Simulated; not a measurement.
The numbers below are computed, except where a source is named.
Pa50+, 41 electrons, occupied as [Kr] 4d5 (the NIST ground configuration).

Code: a radial shooting solver on a logarithmic mesh with Libxc functionals. Model: Dirac Kohn-Sham, PBE, spin-unpolarised, spherical densities, finite nucleus; open shells fill j = l - 1/2 first; Fermi nuclear charge, rms radius 5.6995 fm.

Energy parts (hartree):
total: -25507.3189
kinetic: 31395.5809
electron-nucleus: -61758.1233
Hartree: 5220.4894
exchange-correlation: -365.2659

Orbitals (lengths in bohr, moments of r in powers of bohr; <r^-3> diverges for s and p1/2):
orbital  occ.  eigenvalue (hartree)  <r^-3>  small-component weight
1s1/2       2             -4231.861       -                1.24e-01
2s1/2       2             -862.6203       -                2.92e-02
2p1/2       2             -835.6314       -                2.94e-02
2p3/2       4             -702.3449   33980                2.49e-02
3s1/2       2             -283.8141       -                1.02e-02
3p1/2       2             -271.6782       -                1.02e-02
3p3/2       4             -240.3108    8635                8.91e-03
3d3/2       4             -221.1723    1531                8.75e-03
3d5/2       6             -214.7284    1188                8.43e-03
4s1/2       2             -129.0745       -                4.39e-03
4p1/2       2             -123.6466       -                4.31e-03
4p3/2       4             -113.5550    2877                3.90e-03
4d3/2       4             -105.1355   506.2                3.73e-03
4d5/2       1             -103.0716   387.1                3.63e-03
5s1/2       0             -73.21219       -                2.32e-03
5p1/2       0             -70.60052       -                2.27e-03
5p3/2       0             -66.28768    1256                2.11e-03

The highest occupied level is 4d5/2 at -2804.7 eV. The density falls to 0.001 e/bohr^3 at r = 0.87 bohr. Summed over all electrons, <r^2> = 1.894 bohr^2, which gives a Langevin (diamagnetic) susceptibility term of -1.5 x 10^-6 cm^3/mol. For comparison, the ionisation energy in NIST's Atomic Spectra Database is 2837 eV (theoretical). In exact Kohn-Sham theory the highest level is minus the ionisation energy, but local and semilocal functionals leave it too shallow, through self-interaction and a potential that decays too fast; potentials with the right tail come closer. The electron density at the nucleus is 5.723e+06 e/bohr^3.

Beside tabulated values, note that spin-unpolarised runs miss the spin-polarisation part of the exchange energy of open shells.

Run time: the calculation behind this took 0.12 s of wall time on one thread (processor not recorded).
